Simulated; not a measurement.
A set of 12 reactions (redistribution), with CCSD(T)/CBS values in kJ/mol:

```json
{"reaction": "`C[O][Sn][Br]` + `C[O][Sn]([F])([F])[F]` → `C[O][Sn][O]C` + `[F][Sn]([F])([F])[Br]`", "ΔE": "19.3"}
{"reaction": "`[Cl][Ga]([Br])[Br]` + `FB(F)Br` → `[F][Ga]([Cl])[Br]` + `FB(Br)Br`", "ΔE": "118.5"}
{"reaction": "`C=N[SiH2]S` + `BCCN` → `NC[SiH2]S` + `BCN=C`", "ΔE": "68.4"}
{"reaction": "`O=[C]([SiH3])[SnH3]` + `C=CO[Si](Cl)(Cl)Cl` → `Cl[Si](Cl)(Cl)[SnH3]` + `C=COC(=O)[SiH3]`", "ΔE": "15.2"}
{"reaction": "`O[SiH2]C(F)Br` + `C[SiH2]/C=C/[SiH3]` → `O[SiH2]/C=C/[SiH3]` + `C[SiH2]C(F)Br`", "ΔE": "-5.8"}
{"reaction": "`B[Si](O)(F)[SiH3]` + `[CH3][AlH][CH]=O` → `B[Si](C)(F)[SiH3]` + `O=[CH][AlH][OH]`", "ΔE": "-48.0"}
{"reaction": "`OBN([SiH3])[SiH3]` + `[CH3][Al]([SiH3])[SiH3]` → `O[BH][Al]([SiH3])[SiH3]` + `CN([SiH3])[SiH3]`", "ΔE": "231.4"}
{"reaction": "`C[SiH2][B](C)[AlH2]` + `N[SiH2][SiH2][SeH]` → `C[SiH2][B](N)[AlH2]` + `C[SiH2][SiH2][SeH]`", "ΔE": "-94.4"}
{"reaction": "`C[SiH2][Se]C#N` + `C[CH2][SnH]([F])[F]` → `CC[Se][SiH2]C` + `N#[C][SnH]([F])[F]`", "ΔE": "6.3"}
{"reaction": "`N=[CH][AlH][F]` + `[CH3][AlH][N]=C=O` → `O=C=[N][AlH][F]` + `[CH3][AlH][CH]=N`", "ΔE": "4.3"}
{"reaction": "`B[C]1([AlH2])CC1` + `C[CH2][Zn][CH3]` → `[CH3][Zn][CH2][AlH2]` + `BC1(C)CC1`", "ΔE": "-46.7"}
{"reaction": "`[F][Sn]([F])([I])[I]` + `B[SiH2]F` → `[F][SnH]([F])[I]` + `B[SiH](F)I`", "ΔE": "6.5"}
```

Isolated molecules relaxed with PBE0-D4/def2-TZVP; ΔE leaves out vibrations. CCSD(T)/CBS adds triple-zeta CCSD(T) − MP2 to the extrapolated MP2 energy (def2 sets, frozen cores). This one scheme is used for every species. Double bonds are as drawn, so ΔE can hold a change between cis and trans. Functionals use def2-TZVPP. def2 core potentials past Kr. For Br, Ga, I, Se, Sn outer-core shells are correlated without core-valence functions, which leaves a few kJ/mol of doubt a bond. Scalar relativity is left out up to krypton. Each species was taken in one conformer, which may not be the lowest. Close contacts that the SMILES don't draw, and that count in the energies: I···B 2.62 Å in `B[SiH](F)I`.

Give the mean, mean absolute and largest difference (level minus CCSD(T)/CBS, kJ/mol) for: PBE-D4, r2SCAN-D4, ωB97X-V, ωB97M-V, B2PLYP, PBE, r2SCAN, PBE0, SCS-MP2/def2-TZVPP, CCSD/def2-TZVPP, CCSD(T)/def2-TZVPP, HF/def2-QZVPP, SCS-MP2/def2-QZVPP, CCSD/CBS(def2). (Best estimate.)

The calculation gave: 
```
             level  mean  mean absolute  largest
            PBE-D4  -5.5            8.9    -24.0
         r2SCAN-D4  -1.6            4.3    -15.0
           ωB97X-V  -1.7            2.3     -9.3
           ωB97M-V  -0.9            2.5     -9.6
            B2PLYP  -0.1            1.4      4.4
               PBE  -5.7            9.3    -23.6
            r2SCAN  -1.6            4.3    -15.1
              PBE0  -3.4            5.8    -20.7
SCS-MP2/def2-TZVPP   0.3            1.8      3.8
   CCSD/def2-TZVPP   0.1            1.4     -3.9
CCSD(T)/def2-TZVPP  -1.2            1.6     -6.7
     HF/def2-QZVPP   6.4            9.4     40.0
SCS-MP2/def2-QZVPP   1.0            2.0      5.6
    CCSD/CBS(def2)   1.3            1.7      7.3
```

The largest T1 diagnostic in the set is 0.017, for `C[O][Sn][O]C` (customary mark 0.02).

CCSD(T)/CBS is a level of theory with its own doubt, and the functionals carry their triple-zeta basis error, so these figures describe this set and don't rank the functionals.

Wall times of runs on species here (4 to 15 atoms): PBE-D4/def2-TZVPP single point (48 runs), 0.65 to 13 s each on 2 to 4 threads, plus one NVIDIA H100 GPU for 3 of the runs; r2SCAN-D4/def2-TZVPP single point (48 runs), 1.2 to 15 s each on 2 to 4 threads, plus one NVIDIA H100 GPU for 3 of the runs; B97M-V/def2-TZVPP single point (30 runs), 1.7 to 24 s each on 2 to 4 threads, plus one NVIDIA H100 GPU for one of the runs; wB97M-V/def2-TZVPP single point (48 runs), 2.7 to 31 s each on 2 to 4 threads, plus one NVIDIA H100 GPU for 3 of the runs; PBE0-D4/def2-TZVP relaxation (48 runs), 6.5 s to 2.4 min each on 2 to 4 threads, plus one NVIDIA H100 GPU for 7 of the runs; PBE0-D4/def2-TZVP vibrational analysis (30 runs), 14 s to 6.9 min each on 2 to 4 threads, plus one NVIDIA H100 GPU for 4 of the runs. They ran on various AMD EPYC, Arm Neoverse and Intel Xeon processors (where recorded). Some hosts and some GPUs were shared with other jobs. The program was a development build.
